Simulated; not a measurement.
Ac2+, configuration [Xe] 4f14 5d10 6p6 7s1 6d2 (not the ground configuration). Calculated with a radial shooting solver on a logarithmic mesh with Libxc functionals: scalar-relativistic Kohn-Sham, LDA (Slater exchange, Perdew-Wang correlation), spin-polarised, spherical densities, point nucleus; open shells are filled with parallel spins first (spin-orbit coupling, left out, can overturn this in heavy ions).

Normalised radial functions P(r) = r R(r), r in bohr:

```
   r/bohr * 7s up, o 7s down (the largest magnitude, 0.656, reaches the edge; | marks zero, & curves that meet)
0.0006636                             |&
0.0007726                             |&
0.0009066                             |&
 0.001055                             |&
 0.001239                             |&
 0.001453                             |&
 0.001692                             |o*
 0.001986                             | &
 0.002312                             | &
 0.002713                             | &
 0.003158                             | &
 0.003706                             | &
 0.004349                             | &
 0.005063                             | &
 0.005942                             | &
 0.006917                             | &
 0.008117                             | &
 0.009526                             | &
  0.01109                             |&
  0.01301                             |&
  0.01515                             &
  0.01778                             &
  0.02086                            &|
  0.02429                           & |
   0.0285                          &  |
  0.03318                          &  |
  0.03894                          &  |
  0.04533                          &  |
   0.0532                           & |
  0.06243                            &|
  0.07267                             |&
  0.08528                             |  &
  0.09928                             |   &
   0.1165                             |    &
   0.1367                             |   &
   0.1592                             |&
   0.1868                           & |
   0.2175                        &    |
   0.2552                      &      |
   0.2971                       &     |
   0.3486                           & |
   0.4091                             |  &
   0.4763                             |      &
   0.5589                             |         &
   0.6507                             |       &
   0.7635                             | o*
    0.896                        &    |
    1.043                 *o          |
    1.224              &              |
    1.425                *o           |
    1.672                       *o    |
    1.962                             |    &
    2.285                             |              o*
    2.681                             |                      o*
    3.121                             |                         o*
    3.663                             |                        &
    4.264                             |                   *o
    5.004                             |             &
    5.872                             |       &
    6.836                             |   &
    8.022                             |*o
    9.339                             *o
    10.96                             &
```

7s up: eigenvalue -16.970 eV, 6 radial nodes at r = 0.0163, 0.0666, 0.171, 0.376, 0.806, 1.82 bohr, <r> = 3.45 bohr, 90 % of the charge inside 4.84 bohr. 7s down (empty): eigenvalue -15.553 eV, 6 radial nodes at r = 0.0163, 0.0666, 0.171, 0.376, 0.805, 1.81 bohr, <r> = 3.51 bohr, 90 % of the charge inside 4.97 bohr.

Cost: the run behind this took 0.43 s (wall time) on one thread (processor not recorded).
